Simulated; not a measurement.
SnEt(SiH3)3 (C2H14Si3Sn), 20 atoms. Hardware: 4 threads of Intel Xeon on a shared host.

In the def2 sets Sn takes a core potential; there is no spin–orbit coupling. Correlated methods freeze 21 core orbitals; core or outer-core shells of Sn are correlated, in sets that lack core-valence functions.

Task: How many basis functions does each of these runs have, and roughly what does it cost? LC-ωPBE (ω = 0.20 bohr⁻¹)/def2-SVP, charge 0 singlet, energy, from earlier orbitals; LC-ωPBE (ω = 0.15 bohr⁻¹)/def2-SVP, charge 0 singlet, energy, from earlier orbitals; r2SCAN-D4/def2-TZVP, charge 0 triplet at the geometry of the charge 0 singlet, energy, from earlier orbitals; LC-ωPBE (ω = 0.20 bohr⁻¹)/def2-SVP, charge -1 doublet at the geometry of the charge 0 singlet, energy, from earlier orbitals; PBE0-D4/def2-TZVP, charge 0 singlet, energy, from earlier orbitals; LC-ωPBE (ω = 0.20 bohr⁻¹)/def2-SVP, charge 1 doublet at the geometry of the charge 0 singlet, energy, from earlier orbitals; PBE0-D4/def2-SVP, charge 0 singlet, energy, from earlier orbitals; LC-ωPBE (ω = 0.30 bohr⁻¹)/def2-SVP, charge 0 singlet, energy, from earlier orbitals; PBE0-D4/def2-TZVPD, charge 0 singlet, energy, from earlier orbitals; CCSD(T)/def2-SVP, charge 0 singlet, energy, from earlier orbitals; r2SCAN0-D4/def2-TZVP, charge 0 singlet, energy, from earlier orbitals; RPA@PBE/def2-TZVP, charge 0 singlet, energy, from earlier orbitals.

Result: Other jobs shared the machine, so times can vary by a factor of up to 3. A dash marks memory too small to be measured apart from the calling script's.

```tsv
run	functions	fitting or Cholesky vectors	wall time	peak host memory (GiB)
LC-ωPBE (ω = 0.15 bohr⁻¹)/def2-SVP, charge 0 singlet, energy, from earlier orbitals	178	2007	4.8 s	–
LC-ωPBE (ω = 0.20 bohr⁻¹)/def2-SVP, charge 0 singlet, energy, from earlier orbitals	178	2007	5.5 s	–
LC-ωPBE (ω = 0.30 bohr⁻¹)/def2-SVP, charge 0 singlet, energy, from earlier orbitals	178	2007	5.5 s	–
PBE0-D4/def2-SVP, charge 0 singlet, energy, from earlier orbitals	178	2070	7 s	0.71
PBE0-D4/def2-TZVP, charge 0 singlet, energy, from earlier orbitals	307	2241	14 s	1.4
r2SCAN0-D4/def2-TZVP, charge 0 singlet, energy, from earlier orbitals	307	2241	18 s	1.4
LC-ωPBE (ω = 0.20 bohr⁻¹)/def2-SVP, charge -1 doublet at the geometry of the charge 0 singlet, energy, from earlier orbitals	178	2007	22 s	0.86
RPA@PBE/def2-TZVP, charge 0 singlet, energy, from earlier orbitals	307	2215	22 s	1.1
LC-ωPBE (ω = 0.20 bohr⁻¹)/def2-SVP, charge 1 doublet at the geometry of the charge 0 singlet, energy, from earlier orbitals	178	2007	22 s	0.86
PBE0-D4/def2-TZVPD, charge 0 singlet, energy, from earlier orbitals	385	2438	26 s	1.8
r2SCAN-D4/def2-TZVP, charge 0 triplet at the geometry of the charge 0 singlet, energy, from earlier orbitals	307	2120	89 s	1.6
CCSD(T)/def2-SVP, charge 0 singlet, energy, from earlier orbitals	178	1870	96 s	2.2
```
